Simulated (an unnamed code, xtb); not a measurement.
One start relaxed at several levels (xtb for GFN2-xTB, else the unnamed code in def2-SVP; the unnamed code runs restricted): SiH(NMe2)3 (intended: SMILES CN(C)[SiH](N(C)C)N(C)C), torsions set: N2-Si1-N5-C6 = 0 deg, N2-Si1-N8-C9 = 180 deg.

```xyz
29

Si    -0.2123    -0.5602    -0.0807
N     -1.0697     0.4764     1.0003
C     -2.3043     1.1119     0.6226
C     -0.9373     0.3564     2.4315
N     -0.3813     0.0045    -1.7036
C     -1.1300     1.1701    -2.0863
C      0.4079    -0.5278    -2.7848
N      1.3979    -0.5816     0.5345
C      2.4670    -1.3331    -0.0699
C      1.6685    -0.2728     1.9128
H     -0.6499    -1.9624    -0.1190
H     -2.3479     2.1265     1.0337
H     -3.1756     0.5587     0.9966
H     -2.3712     1.1680    -0.4592
H     -1.7752    -0.2038     2.8639
H     -0.0143    -0.1626     2.6663
H     -0.9203     1.3492     2.8936
H     -0.4692     1.9896    -2.3994
H     -1.7944     0.9364    -2.9266
H     -1.7324     1.5109    -1.2495
H     -0.2392    -0.8528    -3.6087
H      0.9838    -1.3783    -2.4345
H      1.1025     0.2244    -3.1810
H      3.3968    -0.7528    -0.0469
H      2.2208    -1.5581    -1.1038
H      2.6480    -2.2758     0.4641
H      1.7855    -1.1814     2.5175
H      2.5941     0.3081     1.9923
H      0.8516     0.3122     2.3245
```
Charge 0, spin multiplicity 1.

PBE started from a stationary point reached with GFN2-xTB; PBE0 started from a stationary point reached with GFN2-xTB. Saddle points are followed down their imaginary modes. Bonds are judged by distance (1.2 times the sum of covalent radii, 1.32 for bridging hydrogen, 1.5 where pieces are held stiffly; atoms across a flat four-ring of two O, N, S or halogen bridges, and doubly bridged s-block atoms, are not joined).

```
level                                                                                    first stationary point  lowering from it (kcal/mol)  final structure  point group   C–N bonds (Å)  N–Si bonds (Å)   C–H bonds (Å)  lowest mode (cm⁻¹)  rough cost (core-s, shared machine)
--------  -----------------------------------------------------------------------------------------------------  ---------------------------  ---------------  -----------  --------------  --------------  --------------  ------------------  -----------------------------------
GFN2-xTB  probably a shallow saddle point (38i cm⁻¹; another run reaches a lower structure with the same bonds)                          0.1       same bonds           C1  1.438 to 1.442  1.722 to 1.730  1.084 to 1.098                  20                                    -
PBE                                                                                                     minimum                          0.0       same bonds           Cs  1.449 to 1.452  1.753 to 1.757  1.107 to 1.119                  29      2000 (from a pre-relaxed start)
PBE0                                                                                                    minimum                          0.0       same bonds           Cs  1.439 to 1.442  1.738 to 1.741  1.099 to 1.110                  28      4000 (from a pre-relaxed start)
```

GFN2-xTB: Another start of this set ends 1.25 kcal/mol lower at this level (same bonds; that end against this one: sorted bond angles differing by up to 10°; C–N–Si–N torsions 10/76° against 37/45/46/57/61/72°; C3).
